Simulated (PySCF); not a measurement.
Work out the structure from these simulated measurements.

Formula: C5H7FO2.

- Polarisability: 65.6 au [PBE0/def2-SVPD]
- NMR, other nuclei: isotropic shieldings of nuclei other than C and H, by class: 199 (1 O), 243 (1 O), 284 (1 F) ppm [GIAO PBE0/pcSseg-1]
- 13C NMR: chemical shifts (computed TMS as zero) by class: 162.1 (1 C), 131.4 (1 C), 102.6 (1 C), 82.6 (1 C), 53.1 (1 C) ppm [GIAO PBE0/pcSseg-1]
- Rotational structure: rotational constants A, B, C: 3.900, 1.636, 1.546 GHz [GFN2-xTB]
- 1H NMR: chemical shifts (computed TMS as zero) by class: 6.72 (1 H), 5.67 (1 H), 4.61 (1 H), 4.39 (1 H), 3.74 (3 H) ppm [GIAO PBE0/pcSseg-1]
- Dipole: 1.60 D [PBE0/def2-SVPD]
- UV, first state: lowest singlet excitation: 6.41 eV (193 nm, f = 0.184) [TDDFT PBE0/def2-SVPD]
- Triplet: lowest triplet excitation (Tamm–Dancoff): 4.17 eV [TDA PBE0/def2-SVPD]

The electronic properties come from PySCF, for the isolated species, density fitting. Levels stand in brackets. The structure is a single GFN2-xTB conformer in the gas phase; no vibrational or solvent corrections. Each NMR value is the plain mean over a class of atoms that symmetry, rotation or inversion makes alike.

**Question.** Propose a structure and show how it fits.

**Answer.** Numbering: `[CH3:1][O:2][C@:3]1([F:4])[CH:5]=[CH:6][O:7][CH2:8]1`. Its formula, C5H7FO2, gives 2 degrees of unsaturation: 1 ring and 1 π bond in the structure found. 5 carbons fall into 5 classes; from least to most shielded: vinylic carbon bearing oxygen [C6] (162.1 ppm), sp3 C–F carbon [C3] (131.4 ppm), alkene CH carbon [C5] (102.6 ppm), ring sp3 carbon bound to oxygen [C8] (82.6 ppm), methoxy carbon [C1] (53.1 ppm). Hydrogen classes from least to most shielded: 1 H on a vinylic carbon bearing oxygen, C6 (6.72 ppm), 1 H on an alkene CH carbon, C5 (5.67 ppm), 1 H on an sp3 carbon bound to oxygen, C8 (4.61 ppm), 1 H on an sp3 carbon bound to oxygen, C8 (4.39 ppm), 3 H on a methoxy carbon, C1 (3.74 ppm). The other shieldings belong to: 199 ppm, cyclic ether oxygen [O7]; 243 ppm, ether oxygen [O2]; 284 ppm, alkyl fluorine [F4]. The optimised geometry has point group C1 and is an asymmetric top. Structure: `CO[C@]1(F)C=COC1`. Computed isomers that give other values at the same levels: `C=C(F)C(=O)OCC` (rotational constant A: 4.195 GHz; this holds for the one conformer computed); `FC/C=C1\COCO1` (rotational constant A: 4.868 GHz; this holds for the one conformer computed); `CO[C@@H]1C[C@H]1C(=O)F` (13C chemical shifts (computed TMS as zero) by class: 173.5 (1 C), 70.9 (1 C), 61.3 (1 C), 20.4 (1 C), 20.4 (1 C) ppm). The assignments are read from this structure; whether some other isomer fits the data as well wasn't checked. The mirror image fits equally.

Shape of the structure used: `[CH3:1][O:2][C@:3]1([F:4])[CH:5]=[CH:6][O:7][CH2:8]1`: C1–O2–C3–F4 64°.

Cost: 5 timed runs behind this (inputs of 15 atoms) took 11 to 74 s of wall time each (median 35 s), on one thread of AMD EPYC 9R45 or Arm Neoverse V1 (where recorded). Among them: PBE0/pcSseg-1 NMR shielding (2 runs), 11 to 28 s each; TDDFT PBE0/def2-SVPD, 45 s. The times give a sense of scale, and aren't a controlled comparison. Some hosts were shared, so the times are rough.
